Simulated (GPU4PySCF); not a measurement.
C6HCuF6O3, SMILES [Cu]1([O]C(C(F)(F)F)=CC(C(F)(F)F)=[O]->1)<-[C-]#[O+], multiplicity 1. Heavy atoms are numbered as in [Cu:1]1([O:13][C:8](=[CH:7][C:6]([C:3]([F:2])([F:4])[F:5])=[O:14]->1)[C:9]([F:10])([F:11])[F:12])<-[C-:17]#[O+:16]. Hydrogens are named by the atom that carries them.

The structure is a stationary point at B3LYP-D3(BJ)/def2-TZVP. The spin state was assumed, not searched. The isomer is the one that the SMILES or the coordinates give; other isomers of the formula were not compared. One conformer was computed; it need not be the lowest.

All values below come from GPU4PySCF with PBE/def2-TZVPD.

Mulliken values depend strongly on the basis, most of all with diffuse functions as here. Atomic charges (e), one atom of each kind:

```json
[
 {"atom": "Cu1", "IAO": "0.84", "MBIS": "0.54", "meta-Löwdin": "0.79", "Mulliken": "-0.09"},
 {"atom": "F2", "IAO": "-0.26", "MBIS": "-0.20", "meta-Löwdin": "-0.25", "Mulliken": "-0.23"},
 {"atom": "C3", "IAO": "0.75", "MBIS": "0.61", "meta-Löwdin": "0.72", "Mulliken": "0.59"},
 {"atom": "C6", "IAO": "0.27", "MBIS": "0.35", "meta-Löwdin": "0.26", "Mulliken": "0.87"},
 {"atom": "C7 (CH)", "IAO": "-0.33", "MBIS": "-0.52", "meta-Löwdin": "-0.29", "Mulliken": "-0.81"},
 {"atom": "O13", "IAO": "-0.54", "MBIS": "-0.45", "meta-Löwdin": "-0.53", "Mulliken": "-0.87"},
 {"atom": "H on C7", "IAO": "0.19", "MBIS": "0.21", "meta-Löwdin": "0.16", "Mulliken": "0.64"},
 {"atom": "O16", "IAO": "-0.15", "MBIS": "-0.08", "meta-Löwdin": "-0.12", "Mulliken": "-0.01"},
 {"atom": "C17", "IAO": "0.05", "MBIS": "0.07", "meta-Löwdin": "0.06", "Mulliken": "0.48"}
]
```
